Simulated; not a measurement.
Consider the cleavage of the Si–Si bond: `C[SiH2][SiH2]N` + `CCO` → `CCO[SiH2]C` + `N[SiH3]`.

Program: an electronic-structure code. Geometries: PBE0-D4/def2-TZVP. ΔE: electronic, gas phase. CBS: MP2 limit from def2 TZ/QZ plus the TZ coupled-cluster correction, frozen cores. This one scheme is used for every species. DFT in def2-TZVPP. One conformer a species, not always the lowest.

| level | ΔE (kJ/mol) |
| --- | --- |
| r2SCAN0-D4 | -100.5 |
| ωB97M-V | -106.9 |
| LC-ωPBE | -94.9 |
| RPA@PBE/def2-TZVPP | -105.1 |

**Question.** What does CCSD(T)/CBS give? (An estimate is asked.)

**Answer.** The program gave: -103.2 kJ/mol. The listed levels differ from it by 2.7, -3.7, 8.3, -1.9 kJ/mol.

Largest T1 diagnostic among the species: 0.011.

From BLYP to BHLYP (50 % exact exchange), in def2-TZVPP and without D4, ΔE moves by −15.0 kJ/mol. In def2-TZVPP, CCSD(T) changes the Hartree–Fock value by +22.6 kJ/mol (the triples alone add +2.8 kJ/mol) and MP2 changes it by +14.8 kJ/mol. At CCSD(T), def2-SVP lies +3.5 kJ/mol from the extrapolated value and def2-TZVPP −0.5 kJ/mol.

CCSD(T)/CBS has its own doubt, a few kJ/mol and more with outer-core shells, so smaller differences from it don't rank the levels.

Wall-clock times of runs on species here (7 to 15 atoms): LC-wPBE/def2-TZVPP single point (3 runs), 0.7 to 2.8 s each on 4 threads; PBE0-D4/def2-TZVP vibrational analysis (4 runs), 15 s to 3.4 min each on 2 to 4 threads. They ran on AMD EPYC 7B13 or Arm Neoverse V2 (where recorded). Some hosts were shared with other jobs. The program was a development build.
